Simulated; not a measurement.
## A relaxation, step by step

CH₆AlBrO, singlet, PBE0-D4/def2-TZVP. Settings:

```yaml
hamiltonian: {xc: pbe0, dispersion: d4}
relax: {f_tol: 0.005, max_steps: 200}
```

Start, a step off a saddle point along its unstable mode:

Al1  (-0.217, -0.460, -0.401)
Br2  (0.206, 2.571, -0.892)
C3  (0.737, -0.545, 1.309)
O4  (-1.939, -0.568, -0.335)
H5  (0.478, 1.606, -1.683)
H6  (0.418, -0.364, -1.826)
H7  (1.682, 0.008, 1.327)
H8  (0.116, -0.188, 2.133)
H9  (0.974, -1.599, 1.493)
H10  (-2.455, -0.462, -1.124)
(Å)

```json
{"step": "1", "energy less the last (meV)": "488.1", "largest force component (eV/Å)": "4.292"}
{"step": "2", "energy less the last (meV)": "57.2", "largest force component (eV/Å)": "0.672"}
{"step": "3 (rejected trial)", "energy less the last (meV)": "66.8", "largest force component (eV/Å)": "1.079"}
{"step": "4", "energy less the last (meV)": "29.5", "largest force component (eV/Å)": "0.179"}
{"step": "5", "energy less the last (meV)": "24.7", "largest force component (eV/Å)": "0.212"}
{"step": "6", "energy less the last (meV)": "16.9", "largest force component (eV/Å)": "0.467"}
{"step": "7", "energy less the last (meV)": "9.2", "largest force component (eV/Å)": "0.318"}
{"step": "8", "energy less the last (meV)": "2.7", "largest force component (eV/Å)": "0.057"}
{"step": "9", "energy less the last (meV)": "1.1", "largest force component (eV/Å)": "0.029"}
{"step": "10", "energy less the last (meV)": "0.7", "largest force component (eV/Å)": "0.025"}
{"step": "11", "energy less the last (meV)": "0.5", "largest force component (eV/Å)": "0.026"}
{"step": "12", "energy less the last (meV)": "0.4", "largest force component (eV/Å)": "0.037"}
{"step": "13", "energy less the last (meV)": "0.2", "largest force component (eV/Å)": "0.051"}
{"step": "14", "energy less the last (meV)": "0.1", "largest force component (eV/Å)": "0.041"}
{"step": "15", "energy less the last (meV)": "0.0", "largest force component (eV/Å)": "0.018"}
{"step": "16", "energy less the last (meV)": "0.0", "largest force component (eV/Å)": "0.005"}
{"step": "17", "energy less the last (meV)": "0.0", "largest force component (eV/Å)": "0.004"}
```

Step 2, positions (Å) and forces (eV/Å):

| atom | x | y | z | Fx | Fy | Fz |
| --- | --- | --- | --- | --- | --- | --- |
| Al1 | -0.243 | -0.433 | -0.368 | -0.331 | 0.008 | 0.201 |
| Br2 | 0.179 | 2.614 | -0.834 | -0.269 | 0.507 | 0.652 |
| C3 | 0.732 | -0.568 | 1.313 | -0.013 | -0.064 | -0.143 |
| O4 | -1.953 | -0.585 | -0.318 | 0.376 | 0.074 | 0.027 |
| H5 | 0.560 | 1.710 | -1.829 | 0.274 | -0.524 | -0.672 |
| H6 | 0.427 | -0.421 | -1.811 | 0.073 | -0.009 | -0.084 |
| H7 | 1.671 | -0.008 | 1.304 | -0.037 | -0.007 | -0.021 |
| H8 | 0.115 | -0.198 | 2.134 | 0.001 | -0.004 | 0.052 |
| H9 | 0.980 | -1.615 | 1.527 | -0.016 | 0.053 | 0.021 |
| H10 | -2.469 | -0.495 | -1.117 | -0.058 | -0.032 | -0.033 |

Step 4, positions (Å) and forces (eV/Å):

```json
{"atom": "Al1", "x": "-0.248", "y": "-0.419", "z": "-0.364", "Fx": "-0.139", "Fy": "0.012", "Fz": "0.029"}
{"atom": "Br2", "x": "0.138", "y": "2.554", "z": "-0.784", "Fx": "0.061", "Fy": "-0.172", "Fz": "-0.179"}
{"atom": "C3", "x": "0.728", "y": "-0.568", "z": "1.310", "Fx": "-0.015", "Fy": "-0.033", "Fz": "-0.044"}
{"atom": "O4", "x": "-1.953", "y": "-0.562", "z": "-0.309", "Fx": "0.144", "Fy": "0.050", "Fz": "-0.069"}
{"atom": "H5", "x": "0.609", "y": "1.764", "z": "-1.890", "Fx": "-0.064", "Fy": "0.171", "Fz": "0.176"}
{"atom": "H6", "x": "0.435", "y": "-0.445", "z": "-1.811", "Fx": "0.020", "Fy": "-0.028", "Fz": "0.003"}
{"atom": "H7", "x": "1.668", "y": "-0.011", "z": "1.292", "Fx": "-0.006", "Fy": "-0.001", "Fz": "-0.003"}
{"atom": "H8", "x": "0.121", "y": "-0.193", "z": "2.137", "Fx": "0.011", "Fy": "0.002", "Fz": "0.029"}
{"atom": "H9", "x": "0.973", "y": "-1.613", "z": "1.531", "Fx": "-0.010", "Fy": "0.026", "Fz": "-0.003"}
{"atom": "H10", "x": "-2.471", "y": "-0.507", "z": "-1.112", "Fx": "-0.002", "Fy": "-0.027", "Fz": "0.060"}
```

Step 7, positions (Å) and forces (eV/Å):

| atom | x | y | z | Fx | Fy | Fz |
| --- | --- | --- | --- | --- | --- | --- |
| Al1 | -0.264 | -0.440 | -0.357 | 0.075 | -0.036 | -0.078 |
| Br2 | 0.077 | 2.490 | -0.773 | 0.157 | -0.164 | -0.309 |
| C3 | 0.714 | -0.579 | 1.315 | -0.021 | 0.111 | 0.085 |
| O4 | -1.966 | -0.525 | -0.295 | -0.072 | 0.006 | -0.083 |
| H5 | 0.721 | 2.065 | -1.988 | -0.162 | 0.130 | 0.318 |
| H6 | 0.450 | -0.604 | -1.782 | -0.042 | 0.013 | 0.038 |
| H7 | 1.667 | -0.045 | 1.262 | 0.017 | -0.006 | 0.005 |
| H8 | 0.151 | -0.177 | 2.163 | 0.010 | -0.017 | -0.051 |
| H9 | 0.945 | -1.622 | 1.547 | 0.001 | -0.049 | -0.009 |
| H10 | -2.494 | -0.564 | -1.092 | 0.037 | 0.013 | 0.086 |

Last step (17):

Al1  (-0.256, -0.478, -0.390)
Br2  (-0.032, 2.417, -0.766)
C3  (0.723, -0.560, 1.289)
O4  (-1.960, -0.549, -0.286)
H5  (0.842, 2.212, -1.871)
H6  (0.430, -0.685, -1.816)
H7  (1.718, -0.114, 1.206)
H8  (0.187, -0.048, 2.093)
H9  (0.861, -1.599, 1.605)
H10  (-2.514, -0.596, -1.063)
(Å)

The run took about 32 s on 8 CPU threads of an Arm Neoverse V1 (shared host).
